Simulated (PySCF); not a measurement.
One of the candidates below gave these computed data.

All candidates are C2H14Si4.

* Dipole: 0.48 D [PBE0/pcSseg-1]
* 1H NMR: chemical shifts (computed TMS as zero) by class: 3.99 (2 H), 3.49 (6 H), 0.23 (6 H) ppm [GIAO PBE0/pcSseg-1]
* 13C NMR: chemical shifts (computed TMS as zero) by class: -6.3 (2 C) ppm [GIAO PBE0/pcSseg-1]
* Rotational structure: rotational constants A, B, C: 2.040, 0.721, 0.600 GHz [GFN2-xTB]
* NMR, other nuclei: isotropic shieldings of nuclei other than C and H, by class: 430 (2 Si), 463 (2 Si) ppm [GIAO PBE0/pcSseg-1]

Gas-phase values; electronic properties from PySCF, density fitting. Levels stand in brackets. The structure is a single GFN2-xTB conformer in the gas phase; no vibrational or solvent corrections. NMR classes are plain means over equivalent atoms (diastereotopic ones count apart unless rotation or inversion swaps them), as if these changed places fast.

Task: Which candidate is it?
A. `C[Si@H]([SiH3])[Si@@H](C)[SiH3]`
B. `CC[Si@H]([SiH3])[SiH2][SiH3]`
C. `CC[Si]([SiH3])([SiH3])[SiH3]`

Result: A. It is `C[Si@H]([SiH3])[Si@@H](C)[SiH3]`. Numbering: `[CH3:1][Si@H:2]([SiH3:3])[Si@@H:4]([CH3:5])[SiH3:6]`. Its formula, C2H14Si4, gives 0 degrees of unsaturation, so no ring and no π bond. 2 carbons fall into 1 class: Si-methyl carbon [C1/C5] (-6.3 ppm, 2 C). Hydrogen classes from least to most shielded: 2 H on 2 SiH silicons, Si2/Si4 (3.99 ppm), 6 H on 2 SiH3 silicons, Si3/Si6 (3.49 ppm), 6 H on 2 Si-methyl carbons, C1/C5 (0.23 ppm). The other shieldings belong to: 430 ppm, SiH silicon [Si2/Si4]; 463 ppm, SiH3 silicon [Si3/Si6]. The optimised geometry has point group C1 and is an asymmetric top.

The others, at the same levels:
- `CC[Si@H]([SiH3])[SiH2][SiH3]` fails: it has 2 carbon classes against 1; its computed 13C shifts are 15.8 (1 C), 7.3 (1 C) ppm, 1H shifts are 4.06 (1 H), 3.62 (1 H), 3.51 (3 H), 3.44 (3 H), 3.32 (1 H), 1.20 (3 H), 0.96 (1 H), 0.61 (1 H) ppm and rotational constant A is 1.450 GHz (against 2.040 GHz).
- `CC[Si]([SiH3])([SiH3])[SiH3]` fails: it has 2 carbon classes against 1; its computed 13C shifts are 15.6 (1 C), 8.9 (1 C) ppm, 1H shifts are 3.55 (9 H), 1.23 (3 H), 0.92 (2 H) ppm and rotational constant A is 1.156 GHz (against 2.040 GHz).

Each candidate is one conformer, not necessarily the lowest. Dipoles, sizes and rotational constants follow the conformer. The torsions of the flexible species, by atom-mapped SMILES:
- `[CH3:1][Si@H:2]([SiH3:3])[Si@@H:4]([CH3:5])[SiH3:6]`: C1–Si2–Si4–C5 141°
- `[CH3:1][CH2:2][Si@H:3]([SiH3:4])[SiH2:5][SiH3:6]`: C1–C2–Si3–Si4 180°, C2–Si3–Si5–Si6 45°
- `[CH3:1][CH2:2][Si:3]([SiH3:4])([SiH3:5])[SiH3:6]`: C1–C2–Si3–Si4 180°

Run times: 5 timed runs behind this (inputs of 20 atoms) needed 39 s to 2.4 min of wall time each (median 63 s), on one thread of Arm Neoverse N1 or Arm Neoverse V1. The hosts were shared with other jobs, which can slow a run.
